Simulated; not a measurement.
A geometry optimisation was started from the structure below. Si(SiH3)4, start shape: trigonal monopyramidal.

```xyz
17

Si     0.0000     0.0000    -0.6286
Si     0.0000     0.0000     1.6726
H     -1.3951     0.0000     2.1666
H      0.6976    -1.2082     2.1666
H      0.6976     1.2082     2.1666
Si     2.3012     0.0000    -0.6286
H      2.7952     0.0000     0.7665
H      2.7952    -1.2082    -1.3262
H      2.7952     1.2082    -1.3262
Si    -1.1506     1.9929    -0.6286
H     -1.3976     2.4207    -2.0237
H     -2.4439     1.8166     0.0689
H     -0.3513     3.0248     0.0689
Si    -1.1506    -1.9929    -0.6286
H     -1.3976    -2.4207    -2.0237
H     -0.3513    -3.0248     0.0689
H     -2.4439    -1.8166     0.0689
```
Charge 0, spin multiplicity 1.

Problem. Does this structure survive relaxation with PBE0/def2-TZVP, restricted, and what comes out?

Solution. After 10 energy evaluations the energy has fallen by 12.2 kcal/mol and the intended bonds are there, in a shape that is tetrahedral. The end point (Cs, with one SiH3 group eclipsed on the tetrahedral Si5 skeleton): first-order saddle, 81i cm⁻¹. The lowest imaginary mode moves mainly H8, H9, H7.
Pushed off the saddle, the structure relaxes by a further 0.71 kcal/mol and now the bonds are those of the previous point, in a shape that is tetrahedral (now against before: another conformation, H–Si–Si–Si torsions 60° against 0/60°). The end point (Td): minimum.

Final distances Si1–Si2 2.341 Å, Si1–Si6 2.342 Å, Si1–Si10 2.341 Å, Si1–Si14 2.341 Å; angles at Si1 109, 109, 109, 109, 109, 109°.

Bonds are judged by distance (1.2 times the sum of covalent radii, 1.32 for bridging hydrogen, 1.5 where pieces are held stiffly; atoms across a flat four-ring of two O, N, S or halogen bridges, and doubly bridged s-block atoms, are not joined).
